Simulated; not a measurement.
Gas-phase electronic energies from the program, PBE0-D4/def2-TZVP geometries. CCSD(T)/CBS is the MP2 limit (def2-TZVPP, def2-QZVPP) plus CCSD(T) − MP2 in def2-TZVPP, frozen cores. Functionals use def2-TZVPP. HSE06 is defined as in plane-wave codes. For Ga outer-core shells are correlated without core-valence functions, which leaves a few kJ/mol of doubt a bond. Scalar relativity is left out up to krypton. One conformer a species, not always the lowest.

`F[CH](F)[GaH2]` + `C[SiH](N)Cl` → `C[SiH](N)[GaH2]` + `FC(F)Cl`  (formal exchange of groups at a Ga–C bond)

CCSD(T)/CBS gives +30.9 kcal/mol.

(1) Another level gave +29.5 kcal/mol. Which?
A. CCSD/def2-TZVPP
B. revPBE-D4/def2-TZVPP
C. HSE06/def2-TZVPP
D. r2SCANh-D4/def2-TZVPP

Largest T1 diagnostic among the species: 0.013.

## Answers

(1) D. r2SCANh-D4 29.5, HSE06 27.9, CCSD/def2-TZVPP 30.5, revPBE-D4 26.9 kcal/mol.

At CCSD(T), def2-SVP lies −2.3 kcal/mol from the extrapolated value and def2-TZVPP −1.1 kcal/mol. In def2-TZVPP, CCSD(T) changes the Hartree–Fock value by −3.2 kcal/mol (the triples alone add −0.6 kcal/mol) and MP2 changes it by −1.4 kcal/mol. Leaving LDA and LC-ωPBE aside and taking each functional with its dispersion term where it has one, the values, not all of them listed here, spread over 4.6 kcal/mol, from PBE-D4 to BHLYP-D4. LDA lies −1.2 kcal/mol from PBE without D4.

CCSD(T)/CBS has its own doubt, a few kJ/mol and more with outer-core shells, so smaller differences from it don't rank the levels.

Wall-clock times of runs on species here (5 to 12 atoms): revPBE-D4/def2-TZVPP single point (4 runs), 1.4 to 2.6 s each on 2 to 4 threads; PBE0-D4/def2-TZVP vibrational analysis (4 runs), 28 s to 2.8 min each on 2 to 4 threads, plus one NVIDIA H100 GPU for one of the runs. They ran on various AMD EPYC and Arm Neoverse processors (where recorded). Some hosts and some GPUs were shared, and the program was a development build.
